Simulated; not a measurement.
`CC([SeH])=C=N` and `CC([SiH3])=C=N` differ in one atom or group.

PBE0-D4/def2-TZVP geometries, multiplicity 1. Each molecule was computed in one conformer, which needn't be the lowest.

Scalar relativity is left out up to krypton.

```
                                        property  `CC([SeH])=C=N`
           HOMO–LUMO gap (B3LYP/def2-TZVPP) / eV             5.40
           LUMO energy (ωB97M-V/def2-TZVPP) / eV             1.40
         HOMO–LUMO gap (ωB97M-V/def2-TZVPP) / eV            10.09
             HOMO energy (B3LYP/def2-TZVPP) / eV            -6.34
  size of the dipole moment (PBE/def2-TZVPP) / D             2.07
size of the dipole moment (B3LYP/def2-TZVPP) / D             2.12
```

Q: What does the change do to each property? (An estimate is asked.)

A: Computed: 
```json
{"property": "HOMO–LUMO gap (B3LYP/def2-TZVPP) / eV", "`CC([SiH3])=C=N`": "6.04", "shift": "0.64"}
{"property": "LUMO energy (ωB97M-V/def2-TZVPP) / eV", "`CC([SiH3])=C=N`": "1.74", "shift": "0.34"}
{"property": "HOMO–LUMO gap (ωB97M-V/def2-TZVPP) / eV", "`CC([SiH3])=C=N`": "10.59", "shift": "0.50"}
{"property": "HOMO energy (B3LYP/def2-TZVPP) / eV", "`CC([SiH3])=C=N`": "-6.50", "shift": "-0.16"}
{"property": "size of the dipole moment (PBE/def2-TZVPP) / D", "`CC([SiH3])=C=N`": "1.52", "shift": "-0.55"}
{"property": "size of the dipole moment (B3LYP/def2-TZVPP) / D", "`CC([SiH3])=C=N`": "1.57", "shift": "-0.55"}
```

With PBE0 the HOMO falls by 0.16 eV and the LUMO rises by 0.48 eV, so the gap widens by about 0.64 eV. PBE moves the HOMO by -0.15 eV and ωB97M-V by -0.16 eV. Dipoles are sizes alone; their direction can turn.

B3LYP here is the variant with VWN-RPA as its local correlation; programs differ in this.

Spin–orbit coupling is left out; it splits and shifts lone-pair levels of the heavy atoms by tenths of an eV.

Positive LUMOs are unbound, so they and the gaps depend on the basis.

Wall-clock times of runs on species here (10 to 12 atoms): PBE0-D4/def2-TZVPP single point (2 runs), 1.2 to 2 s each; B97M-V/def2-TZVPP single point, 2.8 s; wB97M-V/def2-TZVPP single point (2 runs), 3.9 to 6 s each; PBE0-D4/def2-TZVP relaxation (2 runs), 13 to 25 s each; PBE0-D4/def2-TZVP vibrational analysis, 71 s. They ran on 4 threads of Intel Xeon 6975P-C (where recorded). Some hosts were shared with other jobs. The program was a development build.
